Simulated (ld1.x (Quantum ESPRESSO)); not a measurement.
**PBE TM dataset for iridium, scalar-relativistic all-electron reference.**

```json
{"Element": "iridium", "Generator": "ld1.x (Quantum ESPRESSO) 7.5", "Type": "norm-conserving Troullier–Martins (Kleinman–Bylander form)", "Functional": "PBE", "Relativity": "scalar-relativistic", "Frozen core": "[Kr] 4d10 4f14", "Valence charge": "17", "Reference configuration": "5s2 5p6 5d7 6s1 6p1", "Partial waves": "5s (bound): rc 1.15 bohr; 5d (bound): rc 2.05 bohr; 5p (bound): rc 1.20 bohr", "Local potential": "the p channel", "Core correction": "a·sin(br)/r model core, default radius (core density twice the valence density)"}
```

Occupied shells without a wave of their own: 6p, 6s. They enter only through the test configuration that unscreens the potential, and ld1.x also counts them in the model core charge.

All-electron outer shells of the reference configuration (PBE, scalar-relativistic, ld1.x):

```
shell  level (eV)  outermost node (bohr)  outermost maximum (bohr)
   4d     -292.88                   0.21                      0.42
   5s      -99.90                   0.50                      0.89
   4f      -64.09                      –                      0.39
   5p      -56.62                   0.54                      1.01
   5d       -8.93                   0.59                      1.29
   6s       -7.63                   1.17                      2.35
   6p       -2.11                   1.39                      3.34
```

Problem. Does the generator finish with these settings?

Solution. Yes, a potential is produced.

Problem. Estimate the cutoffs (Ry, on a coarse ladder) from which the occupation-weighted sum of valence levels, in a spherical-Bessel basis at the reference potential, stays within 10 and 1 mRy of its value at 400 Ry.

Solution. 140 Ry and 230 Ry.

Problem. What does a ghost test show?

Solution. No extra level below or beside the all-electron valence levels (s, d, p, f tested).

Problem. Which valence shell sets the plane-wave cutoff?

Solution. 5s: its level needs 180 Ry to come within 1 mRy, against 140 Ry for 5p.

Problem. Tests: 5s2 5p6 5d7 6s2 6p0; 5s2 5p6 5d7 6s1 6p0; 5s2 5p6 5d7 6s0 6p0; 5s2 5p6 5d5 6s0 6p0; 5s2 5p6 5d6 6s2 6p1; 5s2 5p6 5d7.5 6s1.5 6p0; 5s2 5p6 5d7 6s0 6p2. Which has the largest error in its energy relative to the reference configuration, and how large is it?

Solution. 5s2 5p6 5d5 6s0 6p0, with -1925 meV (all-electron minus pseudo) on +96.15 eV.

ld1.x takes every shell without a wave as core, so the model core holds the 6p, 6s electrons as well and exchange and correlation see them twice. This cancels in the reference configuration, but the file is broken for other ones, and its errors say nothing about a proper core correction.

The calculation behind this took 3.1 s (wall time) on one thread (processor not recorded).
